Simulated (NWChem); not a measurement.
|  | SMILES | formula | geometry optimised at |
|---|---|---|---|
| A | [F][Cd][F] | CdF2 | PBE0/def2-SVP |
| B | [SiH3][Sn][I] | SnSiH3I, singlet | PBE0/def2-SVP |
| C | [SH][Ge][Br] | GeHSBr, singlet | PBE0/def2-SVP |
| D | [SH][Ge][I] | GeHSI, singlet | PBE0/def2-SVP |

**Question.** Rank by vertical ionisation energy (ΔSCF), lowest first, as NWChem gives it at PBE0/def2-SVP; def2 core potentials past Kr. Flexible species stand in one conformer each, which need not be the lowest.

**Answer.** B (8.19 eV), D (9.09 eV), C (9.42 eV), A (12.32 eV)
